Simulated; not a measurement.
Start from `[CH3][Ti]([Cl])([Cl])[Cl]` and change one atom or group to get `C[Se][Ti]([Cl])([Cl])[Cl]`.

PBE0-D4/def2-TZVP geometries, multiplicity 1. Each molecule was computed in one conformer, which needn't be the lowest.

Scalar relativity is left out up to krypton.

```tsv
property	`[CH3][Ti]([Cl])([Cl])[Cl]`
HOMO energy (ωB97M-V/def2-TZVPP) / eV	-11.35
LUMO energy (ωB97M-V/def2-TZVPP) / eV	-0.87
HOMO–LUMO gap (PBE/def2-TZVPP) / eV	3.31
HOMO–LUMO gap (B3LYP/def2-TZVPP) / eV	5.32
LUMO energy (B3LYP/def2-TZVPP) / eV	-3.34
size of the dipole moment (ωB97M-V/def2-TZVPP) / D	1.64
```

(1) Give the same properties after the change, and the shifts. (Estimate.)

Results:

(1) The program gave:
```
                                          property  `C[Se][Ti]([Cl])([Cl])[Cl]`  shift
             HOMO energy (ωB97M-V/def2-TZVPP) / eV                        -9.49   1.86
             LUMO energy (ωB97M-V/def2-TZVPP) / eV                        -1.31  -0.44
               HOMO–LUMO gap (PBE/def2-TZVPP) / eV                         2.06  -1.25
             HOMO–LUMO gap (B3LYP/def2-TZVPP) / eV                         3.60  -1.72
               LUMO energy (B3LYP/def2-TZVPP) / eV                        -3.62  -0.28
size of the dipole moment (ωB97M-V/def2-TZVPP) / D                         1.97   0.33
```

With PBE0 the HOMO rises by 1.50 eV and the LUMO falls by 0.32 eV, so the gap narrows by about 1.82 eV. PBE moves the HOMO by 1.05 eV and ωB97M-V by 1.86 eV. The zero-point energy changes by 9.2 kJ/mol with +3 modes. Dipoles are sizes alone; their direction can turn.

B3LYP here is the variant with VWN-RPA as its local correlation; programs differ in this.

Spin–orbit coupling is left out; it splits and shifts lone-pair levels of the heavy atoms by tenths of an eV.

Wall-clock times of runs on species here (8 to 9 atoms): PBE0-D4/def2-TZVPP single point (2 runs), 4.3 to 12 s each on 2 to 4 threads, plus one NVIDIA H100 GPU for one of the runs; PBE0-D4/def2-TZVP vibrational analysis (2 runs), 2.2 to 3.2 min each on 2 to 4 threads, plus one NVIDIA H100 GPU for one of the runs. They ran on AMD EPYC 7R13 or AMD EPYC 7R43. The hosts and some GPUs were shared, so the times are rough. The program was a development build.
